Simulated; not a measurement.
`O=C1[SiH2]S1`. The species carries charge 0 and has multiplicity 1.

Z-matrix (Å, degrees):
```
Si
C 1 1.841
S 1 2.124 2 55.3
H 1 1.480 2 120.1 3 -105.5
H 1 1.480 2 120.1 3 105.5
O 2 1.180 1 157.8 3 -180.0
```

List the harmonic frequencies (cm⁻¹, unscaled) at PBE0-D4/def2-TZVP. (An estimate is asked.)

The calculation gave: 308, 361, 403, 573, 589, 595, 652, 743, 950, 1892, 2240, 2262.

Is this a minimum?

Yes, all 12 modes are real.

Give the ideal-gas thermochemistry at 298.15 K and 1 bar (rigid rotor, harmonic oscillator; point group Cs, symmetry number 1).

Zero-point energy 69.2 kJ/mol; H(298) − E = 84.0 kJ/mol; entropy 295.9 J/(mol·K), of which translation 165.0, rotation 107.4, vibration 23.5; G(298) − E = -4.3 kJ/mol.

And at 400, 500, 600, 800 and 1000 K?


| T (K) | H − E (kJ/mol) | S (J/mol/K) | G − E (kJ/mol) |
| --- | --- | --- | --- |
| 400 | 92.2 | 319.7 | -35.7 |
| 500 | 101.3 | 340.0 | -68.7 |
| 600 | 111.1 | 357.8 | -103.6 |
| 800 | 132.2 | 388.1 | -178.3 |
| 1000 | 154.8 | 413.2 | -258.5 |

Wall-clock times of runs on this molecule (6 atoms): PBE0-D4/def2-TZVP relaxation, 19 s; PBE0-D4/def2-TZVP vibrational analysis, 56 s. They ran on 2 threads of Arm Neoverse V2. The hosts were shared with other jobs. The program was a development build.
